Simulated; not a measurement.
The gradient vanishes at this geometry of Al2Cl2.

```xyz
4

Al     0.0755     0.0000    -2.3150
Al    -0.8620     0.0000     0.2862
Cl    -0.7113     0.0000     2.4034
Cl     1.4978     0.0000    -0.3746
```
Charge 0, spin multiplicity 1.

### Question
Is this stationary point a minimum or a saddle point for PBE0-D3(BJ)/def2-TZVP, restricted as run? Give the evidence from the Hessian.

### Answer
Minimum. Harmonic wavenumbers (cm⁻¹): 61, 77, 124, 216, 340, 521. The finite-difference Hessian keeps the D3 coordination weights fixed. Another start of this set ends 24.18 kJ/mol lower at this level ([Al]1<-[Cl][Al]<-[Cl]1; D2h). The multiplicity was held at 1; other spin states were not compared, and one may lie lower.
